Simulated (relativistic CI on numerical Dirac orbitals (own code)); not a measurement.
## One change at a time: Th88+

Base calculation: Dirac-Coulomb-Breit CI, separate exchange-only KLI orbitals for each configuration, model QED, unscaled Slater integrals.

Configuration list: 1s², 1s2s, 1s2p, 1s3s, 1s3p, 1s3d, 1s4s, 1s4p, 1s4d, 1s4f, 1s5s, 1s5p, 1s5d, 1s5f, 1s5g, 1s6s, 1s6p, 1s6d, 2s². Levels of other configurations are missing.

Variants: (1) QED terms removed. Shifts of the energy above 1s² ¹S0, in eV, for the lowest level and the first level of each name with at least 55 % of one term (blank where a level changes its place among those of its configuration and J or its character, or is not in the variant):

| Level | Base | Δ(1) |
| --- | --- | --- |
| 1s² ¹S0 | 0 | 0 |
| 1s2s ³S1 | 91284 | +195 |
| 1s2p ³P°1 | 91428 | +232 |
| 1s2s ¹S0 | 91526 | +195 |
| 1s2p ³P°0 | 91528 | +232 |
| 1s2p ³P°2 | 95357 | +231 |
| 1s2p ¹P°1 | 95420 | +231 |
| 1s3s ³S1 | 109444 | +227 |
| 1s3p ³P°1 | 109481 | +238 |
| 1s3p ³P°0 | 109506 | +238 |
| 1s3s ¹S0 | 109508 | +227 |
| 1s3p ³P°2 | 110653 | +238 |
| 1s3d ³D2 | 110661 | +241 |
| 1s3d ³D1 | 110669 | +241 |

At this charge energies of transitions that change n are usually good to better than 1 %, and those within a shell (Δn = 0) to a few per cent.

Ionisation energy from the two ground configurations alone: base 123084 eV; QED terms removed 123326 eV. The NIST ASD value (theoretical) is 123091 eV.

LS names give the leading component of a level, which can be under half, so a name can repeat, a term be missing and a line seem to break the LS rules.

Timing: of two timed runs behind this, the shorter took 0.31 s of wall time and the longer 2.2 s, on one thread (processor not recorded).
